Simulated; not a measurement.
The astatine ion At3+, 82 electrons, occupied as [Hg] 6p1 7p1 (not the ground configuration). Method: Dirac Kohn-Sham, LDA (Slater exchange, Perdew-Wang correlation), spin-unpolarised, spherical densities, finite nucleus; open shells fill j = l - 1/2 first; Fermi nuclear charge, rms radius 5.5391 fm; computed with a radial shooting solver on a logarithmic mesh with Libxc functionals. Some entries of the table are withheld. Estimate them.

| orbital | occ. | eigenvalue (eV) | <r> (bohr) | r(max) (bohr) |
|---|---|---|---|---|
| 1s1/2 | 2 | -95633.47 | 0.01530 | 0.009309 |
| 2s1/2 | 2 | (1) | 0.06363 | 0.05460 |
| 2p1/2 | 2 | -16703.52 | 0.05198 | 0.03965 |
| 2p3/2 | 4 | -14106.52 | 0.06127 | 0.04772 |
| 3s1/2 | 2 | -4259.472 | 0.1654 | 0.1537 |
| 3p1/2 | 2 | -3962.354 | 0.1560 | 0.1428 |
| 3p3/2 | 4 | -3377.043 | 0.1729 | 0.1591 |
| 3d3/2 | 4 | -2887.872 | (2) | 0.1230 |
| 3d5/2 | 6 | -2764.669 | (3) | 0.1274 |
| 4s1/2 | 2 | -1028.930 | 0.3634 | 0.3442 |
| 4p1/2 | 2 | -898.1753 | 0.3634 | 0.3409 |
| 4p3/2 | 4 | -751.7339 | 0.3986 | 0.3735 |
| 4d3/2 | 4 | -538.3912 | 0.4002 | 0.3632 |
| 4d5/2 | 6 | -511.0710 | 0.4112 | 0.3730 |
| 4f5/2 | 6 | -232.7285 | 0.4149 | 0.3249 |
| 4f7/2 | 8 | -226.2266 | 0.4208 | 0.3293 |
| 5s1/2 | 2 | -220.6358 | 0.7885 | 0.7365 |
| 5p1/2 | 2 | -173.6511 | 0.8332 | 0.7663 |
| 5p3/2 | 4 | -143.5008 | 0.9190 | 0.8413 |
| 5d3/2 | 4 | (4) | 1.092 | 0.9485 |
| 5d5/2 | 6 | (5) | 1.127 | 0.9766 |
| 6s1/2 | 2 | -51.1986 | (6) | 1.666 |
| 6p1/2 | 1 | -39.0934 | 2.059 | 1.853 |
| 6p3/2 | 0 | -34.5370 | 2.265 | 2.045 |
| 7p1/2 | 1 | (7) | 4.367 | 4.211 |
| 7p3/2 | 0 | (8) | 4.652 | 4.528 |

Answer. 
(1) 2s1/2 eigenvalue (eV): -17352.92
(2) 3d3/2 <r> (bohr): 0.1498
(3) 3d5/2 <r> (bohr): 0.1549
(4) 5d3/2 eigenvalue (eV): -76.3391
(5) 5d5/2 eigenvalue (eV): -72.3306
(6) 6s1/2 <r> (bohr): 1.824
(7) 7p1/2 eigenvalue (eV): -16.2762
(8) 7p3/2 eigenvalue (eV): -15.1057

The calculation behind this took 0.16 s on one thread (processor not recorded).
